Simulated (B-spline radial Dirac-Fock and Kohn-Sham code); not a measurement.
**Ionisation of each subshell: Bh⁸⁷⁺**

System: the Bh⁸⁷⁺ ion, configuration [Ar] 3d2 (predicted ground configuration); nuclear rms radius 5.9733 fm (A = 270).

The computed values come from a radial finite-basis atomic code: Dirac-Fock (average of configuration) total-energy differences with a finite nucleus, the Breit interaction including its frequency dependence, and self-energy and vacuum-polarisation corrections. No correlation. Energies are counted from the vacuum level.

All terms are in eV, carry their sign (relaxation lowers the binding energy) and add up to the binding energy; ⟨r⟩ is the mean radius of the orbital in the initial state.

```csv
subshell,−ε (Koopmans),relaxation,Gaunt,retardation,QED,binding energy,⟨r⟩ (bohr)
1s,178438.3,-53.36,-915.61,88.65,-446.02,177111.9,0.011
2s,42008.0,-13.25,-121.50,9.94,-83.60,41799.6,0.044
2p1/2,41044.5,-18.24,-195.46,12.53,-14.87,40828.5,0.034
2p3/2,32537.6,-11.66,-107.66,27.48,-12.96,32432.9,0.047
3s,16203.0,-1.80,-30.72,3.26,-21.20,16152.6,0.111
3p1/2,15800.4,-2.43,-47.83,3.36,-4.70,15748.8,0.103
3p3/2,13535.3,-1.49,-27.38,7.97,-4.53,13509.9,0.122
3d,12827.6,-1.95,-15.62,3.09,0.09,12813.2,0.108
```

For the deepest level, K (1s), the Breit terms make up -0.467 % of the binding energy, QED -0.252 % and orbital relaxation -0.030 %.

Spin-orbit splittings: 2p 8395.6 eV, 3p 2238.9 eV.

Going to the tabulated ground configuration of the next ion removes an electron from M4,5 (3d), computed at 12813.2 eV. NIST lists 13070 ± 250 eV as the ionisation energy of this species (theoretical), +256.75 eV from the computed value. Where a p, d or f shell is open in either ion the computed value averages over both j values and all terms, while the table refers to the lowest levels; that difference holds spin-orbit splitting (largest in heavy or highly charged ions), term energies where several electrons share open shells, and correlation, and it can reach 10 % or more.
